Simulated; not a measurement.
CH4BrSiSn+: where a starting geometry ends

The starting geometry of this gas-phase singlet was optimised with GFN2-xTB.

```xyz
8

C    -0.8660   -0.7246    0.1941
Br    1.6750   -0.5248   -3.3662
Si   -0.3490    0.8305   -0.7773
Sn    2.1935    1.4210   -1.8761
H    -0.0357   -1.2144    0.7025
H    -1.6197   -0.4898    0.9456
H    -1.3104   -1.4556   -0.4840
H    -1.6472    1.2459   -1.3865
```

Problem. Predict what becomes of its bonds when it is optimised with PBE0-D3(BJ)/def2-SVP.

Solution. A new bond forms, giving a structure with Br2 bridging Si3 and Sn4, given below by its coordinates. Contacts that close: Br2–Si3 (3.55 → 2.39 Å).

The energy falls by 0.88 eV over 15 steps:

| step | E − E(last) (eV) |
| --- | --- |
| 1 | 0.880 |
| 3 | 0.483 |
| 4 | 0.286 |
| 6 | 0.078 |
| 7 | 0.013 |
| 9 | 0.001 |
| 10 | 0.001 |
| 12 | 0.000 |
| 13 | 0.000 |
| 15 | 0.000 |

Final geometry (Å):

```xyz
8

C    -0.7582   -0.7680    0.1033
Br    0.9949   -0.4214   -2.8752
Si   -0.2859    0.5557   -1.1088
Sn    2.1221    1.6010   -1.4127
H     0.1149   -1.3085    0.4950
H    -1.2825   -0.2898    0.9479
H    -1.4497   -1.4843   -0.3672
H    -1.4151    1.2036   -1.8303
```

No frequencies were run, so the end isn't proven a minimum. Atoms past krypton carry core potentials, without spin–orbit terms. Run with an electronic-structure code, 52 s on 2 threads of Arm Neoverse V1, with other jobs on the host.
